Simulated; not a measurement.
Total energies of Pt(dmpm)(CO)2 (C₇H₁₄O₂P₂Pt) from the program at B3LYP-D4/def2-TZVP, gas phase (1 Eh = 27.2114 eV = 2625.5 kJ/mol). The reference geometry is relaxed at PBE-D4/def2-SVP.

```xyz
26

Pt    0.600    1.920   -0.076
P     0.411   -0.075    1.359
C    -1.118   -0.345    2.363
C     1.699   -0.876    2.419
C     0.193   -1.240   -0.092
P    -0.260    0.026   -1.397
C    -2.084   -0.200   -1.604
C     0.385   -0.678   -2.982
H    -1.073    0.303    3.261
H    -1.999   -0.033    1.769
H    -1.236   -1.402    2.680
H     2.662   -0.878    1.872
H     1.829   -0.270    3.337
H     1.425   -1.913    2.701
H    -0.508   -2.092    0.047
H     1.195   -1.642   -0.351
H    -2.588    0.055   -0.653
H    -2.350   -1.234   -1.904
H    -2.444    0.510   -2.375
H     0.089   -0.007   -3.814
H    -0.005   -1.698   -3.179
H     1.491   -0.701   -2.940
C     2.410    2.401   -0.498
O     3.506    2.708   -0.754
C    -0.724    3.262    0.296
O    -1.505    4.099    0.516
```

```
                 state   geometry  energy (Eh)
      charge 0 singlet  reference  -1228.11662
      charge 1 doublet  reference  -1227.86120
free Pt atom (triplet)          –   -119.31042
 free P atom (quartet)          –   -341.28059
 free C atom (triplet)          –    -37.85948
 free H atom (doublet)          –     -0.50215
 free O atom (triplet)          –    -75.09627
```

In the def2 sets Pt takes a core potential; there is no spin–orbit coupling. B3LYP takes the VWN-RPA correlation.

Q: Work out the vertical ionisation energy to the doublet.

A: E(charge 1 doublet) − E(charge 0 singlet) = -1227.86120 − (-1228.11662) = 0.25542 Eh = 6.95 eV. For comparison, −ε of the highest occupied level is 5.30 eV at this level, 1.65 eV less.

Q: What is the binding energy per atom against free atoms?

A: Atoms: 1 × (-119.31042) + 2 × (-341.28059) + 7 × (-37.85948) + 14 × (-0.50215) + 2 × (-75.09627) = -1224.11060 Eh. Binding: -1224.11060 − (-1228.11662) = 4.00602 Eh = 109.01 eV, or 4.19 eV for each of 26 atoms (no zero-point energy, no counterpoise term).

Of two timed runs behind this (B3LYP-D4/def2-TZVP single point; inputs of 26 atoms), the shorter needed 35 s of wall time and the longer 56 s, on 6 threads of Intel Xeon at 2.5 GHz. Launch command: `dft run in.yaml --threads 6 --pin off --events-out ev --progress --plain --max-ram 7833MiB`. The hosts were shared, and the program was a development build.
